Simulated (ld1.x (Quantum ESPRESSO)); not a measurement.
Which change was made? (Tm, RRKJ)

```
Element                 : Tm (Z = 69)
Generator               : ld1.x (Quantum ESPRESSO) 7.5
Type                    : norm-conserving RRKJ (Kleinman–Bylander form)
Functional              : revPBE
Relativity              : scalar-relativistic
Frozen core             : [Xe]
Valence charge          : 15
Reference configuration : 4f12.5 5d0.5 6s2 6p0
Partial waves           : 6p (bound, empty): rc 3.20 bohr; 5d (bound): rc 3.10 bohr; 4f (bound): rc 0.60 bohr; 6s (bound): rc 2.90 bohr
Local potential         : the s channel
Core correction         : none
rho0                    : 0.001
```

Cutoffs, loose and tight: the cutoffs (Ry, on a coarse ladder) from which the occupation-weighted sum of valence levels, in a spherical-Bessel basis at the reference potential, stays within 10 and 1 mRy of its value at 400 Ry. They do not see the model core or the augmentation charge, which bear on the density cutoff. Test errors are all-electron minus pseudo excitation energies from the reference, over the configurations 4f13 5d0 6s2 6p0; 4f13 5d0 6s1 6p0; 4f13 5d0 6s0 6p0; 4f13 5d1 6s0 6p0; 4f11 5d0 6s0 6p0; 4f14 5d0 6s0 6p0; 4f12 5d1 6s1 6p0; variants that change the core or the reference have their own tests. The largest error is taken over the tests solved by every variant that gives reliable tests at all, those not shown here included: 4f11 5d0 6s0 6p0; 4f12 5d1 6s1 6p0; 4f13 5d0 6s0 6p0; 4f13 5d0 6s1 6p0; 4f13 5d1 6s0 6p0.

The base gives: outcome: generated; bound ghosts: not determined; largest test error (meV): -6035.

Q: After one change the result is: outcome: failed: compute_chi: n is too large. Which change was it?
A. all radii scaled by about 1.39 (s 4.04, p 4.46, d 4.32, f 0.84 bohr)
B. all radii scaled by about 0.83 (s 2.40, p 2.64, d 2.56, f 0.50 bohr)
C. all radii scaled by about 1.08 (s 3.12, p 3.44, d 3.34, f 0.64 bohr)

A: B. The others give: all radii scaled by about 1.39 (s 4.04, p 4.46, d 4.32, f 0.84 bohr) → outcome: failed: compute_phi: phi has nodes before r_c | all radii scaled by about 1.08 (s 3.12, p 3.44, d 3.34, f 0.64 bohr) → outcome: failed: run_pseudo: Errors in PS-KS equation.

Time and hardware: 4 timed runs behind this (3 unconverged or failed) lasted 0.18 to 4.6 s of wall time each, on one thread (processor not recorded).
